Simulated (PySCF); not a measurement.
An EPR job, as run on `[CH2][Se]CC(=C)OC=O` [radical].

The calculation used UKS B3LYP, def2-TZVP with a decontracted core on Se, pcH-1 on C H O, non-relativistic, mean-field spin-orbit, GIAO in PySCF 2.14.0.

Input of the driver that calls PySCF (job settings, then Cartesian coordinates in Å):

```
{"job": {"kind": "epr", "basis": "pcH-1"}, "charge": 0, "multiplicity": 2}
C      2.5149     0.4007     0.8481
Se     1.5920    -1.0163     0.1845
C      0.3316     0.0312    -0.9753
C     -0.8735     0.3909    -0.1933
C     -0.9861     1.4772     0.5643
O     -1.9767    -0.4674    -0.2673
C     -1.8222    -1.7780    -0.2462
O     -0.8044    -2.3990    -0.1413
H      2.7587     1.2314     0.2089
H      3.1628     0.2078     1.6828
H      0.0969    -0.5992    -1.8316
H      0.8800     0.9182    -1.2864
H     -0.1830     2.1860     0.6293
H     -1.8768     1.6688     1.1335
H     -2.8186    -2.2443    -0.3320
```

Output:

```
UKS, coarse grid
  cycle   1  E = -2746.51064729  |g| = 1.61e+00
  cycle   2  E = -2746.01082795  |g| = 1.46e+00
  cycle   3  E = -2746.48275845  |g| = 8.29e-01
  cycle   4  E = -2746.71485234  |g| = 2.45e-01
  cycle   5  E = -2746.73011799  |g| = 8.55e-02
  cycle   6  E = -2746.73277599  |g| = 1.89e-02
  cycle   7  E = -2746.73291248  |g| = 9.09e-03
  cycle   8  E = -2746.73295597  |g| = 2.57e-03
  cycle   9  E = -2746.73296178  |g| = 1.59e-03
  cycle  10  E = -2746.73296217  |g| = 8.79e-04
UKS, final grid
  cycle   1  E = -2746.73306148  |g| = 1.13e-03
  cycle   2  E = -2746.73305977  |g| = 2.27e-03
  cycle   3  E = -2746.73306209  |g| = 2.41e-04
  cycle   4  E = -2746.73306212  |g| = 5.68e-05
  cycle   5  E = -2746.73306212  |g| = 4.22e-05
  cycle   6  E = -2746.73306212  |g| = 1.66e-05
E = -2746.73306212 Eh   <S^2> = 0.7567 (exact 0.7500)
g shifts (ppm)      1          2          3
  rmc          -170       -170       -170
  gc              4         47         34
  oz_so       -1432       4128      28785
  total       -1592       4008      28656
hyperfine (MHz)  atom isotope    a_iso     a_fc   dipolar eigenvalues
    0   13C     128.16     126.40    -64.62    -63.41    128.03
    1  77Se     -11.67       4.86   -131.71   -113.98    245.70
    2   13C      17.64      17.46     -2.26     -1.43      3.69
    3   13C       6.24       6.26     -3.40      0.69      2.72
    4   13C       5.87       5.93     -3.49     -2.62      6.11
    5   17O      -0.17      -0.17     -0.31      0.00      0.30
    6   13C      -0.15      -0.14     -0.61      0.10      0.51
    7   17O      -0.37      -0.37     -1.38      0.29      1.09
    8    1H     -16.55     -16.93    -29.79     -1.86     31.65
    9    1H     -47.45     -47.93    -30.18     -2.34     32.52
   10    1H      -1.15      -1.17     -2.64     -1.69      4.33
   11    1H       1.31       1.23     -3.04     -1.54      4.58
   12    1H      -1.19      -1.22     -3.44     -1.25      4.69
   13    1H      -0.55      -0.54     -2.28     -0.64      2.92
   14    1H      -0.37      -0.37     -0.63     -0.43      1.06
```

Atoms in this output count from 0. The g shifts stand along the tensor's principal axes 1 to 3: rmc is the relativistic mass correction, gc the gauge correction, oz_so the orbital-Zeeman/spin–orbit term. a_fc is the Fermi-contact part of a_iso, which also holds a spin–orbit part where one was computed. The run used 331 basis functions and 16 SCF iterations in all.

Q: Where does the spin sit (Mulliken spin populations, atoms from 0)?

A: 0 C +0.83, 1 Se +0.19, 4 C +0.05, 9 H -0.03, 8 H -0.02, 3 C -0.01, 2 C +0.01. Over all atoms they add up to 1.

Geometry: GFN2-xTB, one conformer, isolated molecule. Scalar relativity, which matters for contact couplings of copper and heavier atoms, is left out.
Labels such as C1 count atoms from 1, the log's own numbers from 0.

Time and hardware: the PySCF run behind this (15 atoms in its input) took 5 min of wall time on one thread of Arm Neoverse V1, with a peak memory of 1.4 GiB. The host was shared, so the time is rough.
